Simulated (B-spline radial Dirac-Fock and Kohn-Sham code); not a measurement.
Ac⁷⁷⁺: scattering cross sections and density moments

System: the Ac⁷⁷⁺ ion, [Ne] 3s2.

Input file task.json (cfg lists n, l and occupation; rrms is the nuclear radius in fm):

```json
{"items": [{
  "Z": 89,
  "q": 77,
  "cfg": [[1, 0, 2], [2, 0, 2], [2, 1, 6], [3, 0, 2]],
  "A": 227,
  "rrms": 5.6697,
  "do": ["scatter"],
  "s": [0.0, 0.07, 0.08, 0.1, 0.13, 0.16, 0.19, 0.24, 0.3, 0.37, 0.45, 0.56, 0.69, 0.85, 1.06, 1.31, 1.61, 2.0, 2.47, 3.05, 3.77, 4.66, 5.76],
  "pz": [0, 0.1, 0.2, 0.3, 0.4, 0.5, 0.6, 0.8, 1.0, 1.2, 1.4, 1.6, 1.8, 2.0, 2.5, 3.0, 4.0, 5.0, 7.0, 10.0, 15.0, 20.0, 30.0, 40.0, 60.0, 100.0],
  "hv_scatter": [1000, 5000, 10000, 20000, 30000, 50000, 100000, 200000]
}]}
```

Run with: `python xray_run.py task.json out`

Level of theory: Dirac-Fock orbitals of the configuration average with a finite nucleus; a radial B-spline solver.

- Sum of ⟨r⟩: 0.7558 bohr
- Sum of ⟨r²⟩: 0.07737 bohr²
- Sum of ⟨1/r⟩: 461.09 per bohr
- Langevin diamagnetic susceptibility: -0.0613 × 10⁻⁶ cm³/mol
- Lamb shielding (α²/3)Σ⟨1/r⟩: 8184 ppm

Coherent scattering is the Thomson cross section weighted by f₀², without anomalous dispersion; incoherent scattering is Klein-Nishina weighted by S. The Lamb formula is the non-relativistic shielding expression. Electron correlation is left out. A dash stands where the photon energy is too low for the impulse approximation behind that column.

```
hν (keV)  coherent (b)  incoherent (b)  incoherent per electron (b)
       1         95.77               –                            –
       5         95.06               –                            –
      10         92.93               –                            –
      20         85.41               –                            –
      30         75.58               –                            –
      50         56.59           1.745                        0.145
     100         28.45           2.779                        0.232
     200         10.44           3.354                        0.279
```

Values without a named source are computed, but for edge energies of neutral atoms, which are taken from tables.
